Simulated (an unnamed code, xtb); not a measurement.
# Isomers of C2HFInO in order of energy

3 gas-phase structures of C2HFInO, found in a search over its isomers (lower ones may exist). Each was relaxed with GFN2-xTB:

A. a doublet given by its coordinates
B. `F/C=[C]/[O][In]`, a doublet
C. a doublet given by its coordinates

C (Å):

```yaml
atoms:
  - { symbol: C, position_ang: [-0.9018, 2.0268, 2.2154] }
  - { symbol: C, position_ang: [-1.8100, 2.9227, 2.2311] }
  - { symbol: F, position_ang: [0.3993, 0.4607, -0.5967] }
  - { symbol: In, position_ang: [0.3618, 2.4093, 0.0598] }
  - { symbol: O, position_ang: [-2.4512, 3.9009, 2.2890] }
  - { symbol: H, position_ang: [-0.8706, 0.9637, 2.2816] }
```

Close contacts (Å): C1–C2 1.28, C1–In4 2.53, C2–O5 1.17, F3–In4 2.06, C1–H6 1.07.

A (Å):

```
atom    x (Å)    y (Å)    z (Å)
   C  -1.3919  -0.3288  -0.4404
   C  -1.8338  -1.4237  -0.0686
   F  -0.8462  -1.9923  -2.2481
  In   0.2454  -0.1640  -2.9222
   O  -0.8354   0.6633  -0.8262
   H  -2.3993  -2.2747   0.1675
```

Close contacts (Å): C1–C2 1.24, C1–O5 1.20, F3–In4 2.23, In4–O5 2.50, C2–H6 1.05.

Question: Which do you expect lowest at r2SCAN-D4/def2-SVP, and how would the others follow?

Answer: Calculated order at r2SCAN-D4/def2-SVP: C (0.0), A (14.1), B (18.9) kcal/mol.

Energies above the lowest of each column, in kcal/mol:

| structure | GFN2-xTB | HF/STO-3G | r2SCAN-D4/def2-SVP |
| --- | --- | --- | --- |
| C | 3.8 | 25.6 | 0.0 |
| A | 0.0 | 65.5 | 14.1 |
| B | 24.2 | 0.0 | 18.9 |

r2SCAN-D4/def2-SVP puts C lowest; GFN2-xTB picks A, HF/STO-3G picks B. Some further structures that were screened fall inside this span and aren't listed. Flexible structures stand in one conformer each, not always the lowest. Frequencies (B3LYP-D3(BJ)/def2-SVP) were run for C alone. Open shells are spin-unrestricted, some with notable spin contamination. Atoms past krypton carry core potentials in the def2 sets, without spin–orbit terms.

Programs: unnamed code, xtb 6.7.1.

Wall time of the runs with 6 atoms in the input: unnamed code (11 runs), 4.8 s to 2.8 min each. They ran on 2 threads of Arm Neoverse N1. Each time covers all that its run computed. The hosts were shared, so the times are rough. The unnamed code was a development build.
